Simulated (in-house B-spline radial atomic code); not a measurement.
## Bk²⁺: [Ar] 3d10 4s2 (4p1/2)1 (4p3/2)4 4d10 4f14 5s2 5p6 5d10 5f8 6s2 6p6 7s2 (with a hole in an inner shell)

Level of theory: Dirac-Hartree-Fock, average of the jj configuration, Fermi nucleus of rms radius 5.81532 fm; calculated with an all-electron radial atomic-structure program (B-spline basis).

Z_r = [3n² - l(l+1)]/(2<r>); Z_e = n√(-2ε); the last column is Slater's effective charge. Values are occupation-weighted means over j. An effective charge above Z reflects the relativistic contraction of the inner shells.

```
shell  electrons   ε (eV)  <r> (bohr)     Z_r    Z_e  Slater
   1s          2  -132640      0.0126  119.03  98.74   96.70
   2s          2   -25540       0.052  115.39  86.65   92.85
   2p          6   -21316     0.04909  101.86  79.16   92.85
   3s          2  -6691.2      0.1356   99.57  66.53   85.75
   3p          6  -5498.8      0.1401   89.25  60.31   85.75
   3d         10  -4339.3      0.1295   81.09  53.58   75.85
   4s          2  -1835.7      0.2927   81.98  46.46   69.60
   4p          5  -1397.1      0.3193   72.04  40.53   69.60
   4d         10  -1000.2      0.3272   64.18  34.30   58.85
   4f         14  -581.04      0.3182   56.56  26.14   47.45
   5s          2  -459.44      0.6004   62.46  29.06   40.20
   5p          6  -326.17      0.6699   54.49  24.48   40.20
   5d         10  -173.23      0.7789   44.29  17.84   26.85
   6s          2  -92.129       1.305   41.39  15.61   13.45
   6p          6  -55.196       1.578   33.59  12.08   13.45
   5f          8  -39.709       1.073   29.36   8.54   17.55
   7s          2  -20.439       3.196   23.00   8.58    4.85
```

The least bound orbital is 7s1/2 at -20.44 eV, and it is also the most diffuse (<r> = 3.196 bohr). The part-filled 4p shell lies below the filled 7s shell in orbital energy.

For the 1s electron the small component carries 14.4 % of the norm, the zero-frequency Breit interaction raises the level by 614.3 eV, self-energy by 435.9 eV, and vacuum polarisation lowers it by 117.9 eV.

The calculation behind this needed 2.2 s on one thread (processor not recorded).
